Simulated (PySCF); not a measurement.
## Substituent chemical shifts

Parent skeleton `[BH:1]1[NH:2][BH:3][NH:4][BH:5][NH:6]1`; one hydrogen on atom 2 is replaced by X. Hydrogens on one atom are averaged.

Averaged over atoms made equivalent by symmetry, fast rotation or ring inversion, no relativistic terms, in vacuum, one computed conformer. σ from GIAO-PBE0/pcSseg-1; geometry: PBE0-D3(BJ)/def2-SVP; PySCF 2.14.0 with density-fitted response routines.

Shifts are taken against calculated references (same method and geometry level): $^{11}$B (100.73 ppm) vs BF3·OEt2; NH3 for $^{15}$N (265.67 ppm); TMS for $^{1}$H (31.27 ppm).

Parent (X = H): B1/B3 27.5, N2 145.8, N4/N6 145.8, B5 27.5, H(B1)/H(B3) 4.77, H(B5) 4.77 ppm. Effects are Δδ = δ(X) − δ(H), positive for deshielding.

Known members:
```csv
X,B1/B3,N2,N4/N6,B5,H(B1)/H(B3),H(B5)
vinyl,+1.6,+33.6,+0.1,+0.3,+0.35,-0.03
C2H5,+2.1,+23.6,-0.2,-0.5,+0.07,-0.05
BH2,+7.0,+60.5,+4.3,+0.8,+0.44,+0.06
```

Four more derivatives gave (Δδ, ppm):
| compound | B1/B3 | N2 | N4/N6 | B5 | H(B1)/H(B3) | H(B5) |
| --- | --- | --- | --- | --- | --- | --- |
| 1 | +1.6 | +32.1 | -0.5 | -0.1 | +0.21 | -0.05 |
| 2 | +0.6 | +39.6 | -0.1 | -0.8 | +0.35 | -0.07 |
| 3 | +2.1 | +61.5 | +0.8 | +0.6 | +0.63 | -0.01 |
| 4 | +2.7 | -2.3 | -0.2 | +0.0 | +0.06 | +0.01 |

Their substituents are CH2CF3, COCH3, cBu, tBu. Which is which?

Results:

1: X = cBu (B1NBN(C2CCC2)BN1); 2: X = tBu (CC(C)(C)N1BNBNB1); 3: X = COCH3 (CC(=O)N1BNBNB1); 4: X = CH2CF3 (FC(F)(F)CN1BNBNB1).

Experimental scales use liquid or dissolved standards, which lie at an offset from isolated NH3 (liquid NH3: subtract about 20 ppm). Unscaled 15N shifts of sp2 nitrogen come out 20 to 40 ppm too high even then.

Timing: 8 timed runs behind this (PBE0/pcSseg-1 NMR shielding; inputs of 12 to 24 atoms) needed 9.4 to 78 s of wall time each (median 33 s), on one thread of various Arm Neoverse and Intel Xeon processors. The hosts were shared, so the times are rough.
